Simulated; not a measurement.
```yaml
crystal:
  periodic: [false, false, false]
  atoms:
    - {symbol: C, position_ang: [-1.041114, 2.076010, -1.009872]}
    - {symbol: C, position_ang: [-1.066709, 2.101406, 0.218315]}
    - {symbol: N, position_ang: [-0.766617, 1.069589, 1.175463]}
    - {symbol: C, position_ang: [-1.199290, 1.332216, 2.688576]}
    - {symbol: Sn, position_ang: [1.111579, -0.020018, 0.992109]}
    - {symbol: Cl, position_ang: [2.812716, 1.846363, 0.375607]}
    - {symbol: Cl, position_ang: [1.550787, -1.282647, 2.989630]}
    - {symbol: N, position_ang: [1.021051, -0.780355, -0.639055]}
    - {symbol: C, position_ang: [2.076581, -1.750850, -0.878638]}
    - {symbol: C, position_ang: [-0.046782, -1.808597, -0.778915]}
    - {symbol: C, position_ang: [-0.571552, -1.996781, -1.860460]}
    - {symbol: H, position_ang: [0.193437, 1.930034, -1.047236]}
    - {symbol: H, position_ang: [-1.335593, 1.058176, -1.492449]}
    - {symbol: H, position_ang: [-0.967444, 2.684397, -1.476726]}
    - {symbol: H, position_ang: [-0.425729, 3.169786, 0.798167]}
    - {symbol: H, position_ang: [-2.336302, 2.625116, 0.648057]}
    - {symbol: H, position_ang: [-2.285549, 1.533444, 2.985096]}
    - {symbol: H, position_ang: [-0.947096, 0.420277, 3.392004]}
    - {symbol: H, position_ang: [-0.749903, 2.096446, 3.362217]}
    - {symbol: H, position_ang: [2.874569, -0.941376, -1.039712]}
    - {symbol: H, position_ang: [2.423256, -2.407177, -0.542705]}
    - {symbol: H, position_ang: [2.139785, -1.698938, -1.815807]}
    - {symbol: H, position_ang: [0.333072, -2.935835, -0.105806]}
    - {symbol: H, position_ang: [-0.888767, -1.321797, -0.175640]}
    - {symbol: H, position_ang: [0.309755, -2.673327, -2.689280]}
    - {symbol: H, position_ang: [-1.640722, -2.662966, -2.136234]}
    - {symbol: H, position_ang: [-0.739556, -1.214077, -2.825361]}
basis:
  gaussian: {orbitals: def2-TZVPD, final_grid: {core_spheres: 20, valence_spheres: 16, degree: 47}}
magnetization: {spin_polarized: true, initial_magnetization: 2}
hamiltonian: {xc: {name: HF}}
correlation: {active_space: {window: {electrons: 40, orbitals: 30}}}
scf: {lower_state_search: off}
```

```sh
$ dft run in.yaml --threads 11 --pin off --events-out ev --progress --plain --max-ram 174080MiB --backend cuda --devices 0, --max-vram 75GiB
```

(1) How does the program answer? (Estimate.)

## Answers

(1) Computed: The program refused the input.
```
Error: invalid value for `correlation.active_space`: it starts from restricted Hartree–Fock orbitals; set hamiltonian.xc: hf without magnetization.spin_polarized
```
